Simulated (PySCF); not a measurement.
## Computed structure and properties of [Ac(H2O)]3+

System: [Ac(H2O)]3+ (singlet); start: template (C2v). Method: PySCF 2.14.0, RKS TPSS, Ac Stuttgart RSC 1997 with ECP60, O def2-SVP, H def2-SVP; non-relativistic Hamiltonian with scalar-relativistic core potentials where named; density fitting; no spin-orbit coupling.

Input of the relaxation:

```python
mol = gto.M(atom='''
Ac     0.00000     0.00000    -0.19669
O      0.00000     0.00000     2.41331
H      0.77000    -0.00000     3.00331
H     -0.77000     0.00000     3.00331''',
    basis={'Ac': 'Stuttgart RSC 1997', 'O': 'def2-SVP', 'H': 'def2-SVP'},
    ecp={'Ac': 'Stuttgart RSC 1997'},
    charge=3, spin=0)
mf = dft.RKS(mol, xc='TPSS')
mf.grids.atom_grid = (50, 194)  # f atoms: unpruned, at least (60, 302)
mf = mf.density_fit()  # fitting sets: Ac AutoAux, O def2-universal-JKFIT, H def2-universal-JKFIT
mf.conv_tol = 1e-08; mf.max_cycle = 55
mf.kernel(dm0)  # dm0: converged density of the start geometry
# quasi-Newton relaxation in Cartesian coordinates to a largest gradient under 0.00045 Eh/bohr, steps kept in the point group
```

Run from Python with OMP_NUM_THREADS=2; the lines above give its settings. Where DIIS fails, smearing, a level shift and second-order steps follow.
It took 34 s on 2 threads of Intel(R) Xeon(R) 6975P-C (Granite Rapids), on a shared host, from the converged density of the start.

Course of the relaxation:

```json
{"step": "0", "energy above end (eV)": "0.1920", "largest force component within the symmetry (eV/Å)": "2.898"}
{"step": "1", "energy above end (eV)": "0.0806", "largest force component within the symmetry (eV/Å)": "1.036"}
{"step": "2", "energy above end (eV)": "0.0158", "largest force component within the symmetry (eV/Å)": "0.434"}
{"step": "3", "energy above end (eV)": "0.0033", "largest force component within the symmetry (eV/Å)": "0.477"}
{"step": "4", "energy above end (eV)": "0.0002", "largest force component within the symmetry (eV/Å)": "0.132"}
{"step": "5", "energy above end (eV)": "0.0000", "largest force component within the symmetry (eV/Å)": "0.006"}
{"step": "6", "energy above end (eV)": "0.0000", "largest force component within the symmetry (eV/Å)": "0.002"}
```

Relaxed geometry (C2v):

```xyz
4

Ac    0.0000    0.0000   -0.0636
O     0.0000    0.0000    2.3417
H     0.7819    0.0000    2.9726
H    -0.7819    0.0000    2.9726
```

| contact | Å |
| --- | --- |
| Ac1–O2 (H2O) | 2.405 |

On the finer grid (75, 302):

The HOMO is -24.92 eV. The LUMO is -18.94 eV, the dipole about the centre of mass is 3.74 D and the set of Mulliken populations of Ac1 outside the core potential is s 4.04, p 12.03, d 10.26, f 0.10. The D3(BJ) dispersion energy (not in the energies) is -0.088 eV.

| atom | Mulliken (e) | Löwdin (e) | spin (e) |
| --- | --- | --- | --- |
| Ac1 | 2.57 | 2.44 | 0.00 |
| O2 | -0.30 | 0.08 | 0.00 |
| H3 | 0.36 | 0.24 | 0.00 |
| H4 | 0.36 | 0.24 | 0.00 |

No frequency check is given for this geometry.

Taking off one H2O (charge 0, singlet; the rest: singlet) in vacuum, both parts rigid, costs 4.26 eV; the small basis without counterpoise inflates it. Parting with an electron moved from the ligand to the metal can be far cheaper, even downhill.

Rigid scan of H2O along the line from its metal:

```csv
distance to O2 (Å),energy (eV)
2.11,0.698
2.21,0.269
2.31,0.058
2.41,0.000
2.51,0.043
2.61,0.153
2.81,0.476
```

One start shape was tried, so this needn't be the lowest isomer.
